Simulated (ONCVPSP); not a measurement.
# Building the ONCV potential for mercury (PW91, scalar-relativistic).

| Quantity | Value |
| --- | --- |
| Element | Hg |
| Generator | ONCVPSP 4.0.1 |
| Type | optimised norm-conserving Vanderbilt (ONCV) |
| Functional | PW91 |
| Relativity | scalar-relativistic |
| Frozen core | [Xe] |
| Valence charge | 26 |
| Reference configuration | 4f14 5d10 6s2 |
| Partial waves | 6s: rc 2.35 bohr, ncon 4, nbas 8, qcut 2.6 1/bohr, 2 projectors, debl 3.6 Ha; p scattering state at 0.03 Ha: rc 2.00 bohr, ncon 3, nbas 7, qcut 4.7 1/bohr, 3 projectors, debl 0.9 Ha; 5d: rc 1.85 bohr, ncon 4, nbas 8, qcut 9.6 1/bohr, 1 projector; 4f: rc 0.60 bohr, ncon 4, nbas 9, qcut 31.3 1/bohr, 2 projectors, debl 3.4 Ha |
| Local potential | polynomial inside 0.55 bohr (lpopt 5, dvloc0 1 Ha) |
| Core correction | none |

In the f channel the program set the typed energies aside and used -3.528, 0.250 Ha.

All-electron outer shells of the reference configuration (PW91, scalar-relativistic, ld1.x):

```tsv
shell	level (eV)	outermost node (bohr)	outermost maximum (bohr)
4f	-96.00	–	0.37
5p	-66.59	0.50	0.93
5d	-9.92	0.55	1.17
6s	-6.89	1.08	2.21
```

Question: Does the generator finish with these settings?

Answer: Yes, a potential is produced and its reference levels are reproduced.

Question: Estimate the cutoffs (Ha) at which the residual kinetic energy of the hardest occupied pseudo-wave falls to 1 and 0.1 mHa per electron.

Answer: 394 Ha and 431 Ha.

Question: What does a ghost test show?

Answer: Ghosts flagged at negative energy: s at -1096.7 eV, s at -175.6 eV, p at -273.9 eV, p at -66.5 eV, d at -19.4 eV; GHOST(+) flagged for s at 146.3 eV. A true bound ghost makes a file unfit for plane-wave use.

Question: Which valence shell sets the plane-wave cutoff?

Answer: 4f: 394 Ha for 1 mHa per electron, against 24 Ha for 5d.

Its largest configuration-test error is -9.2 meV (4f14 5d10 6s0). 2 of 4 tests not solved or not reliable.

Cost: the ONCVPSP run behind this needed 8.5 s (wall time) on one thread (processor not recorded).
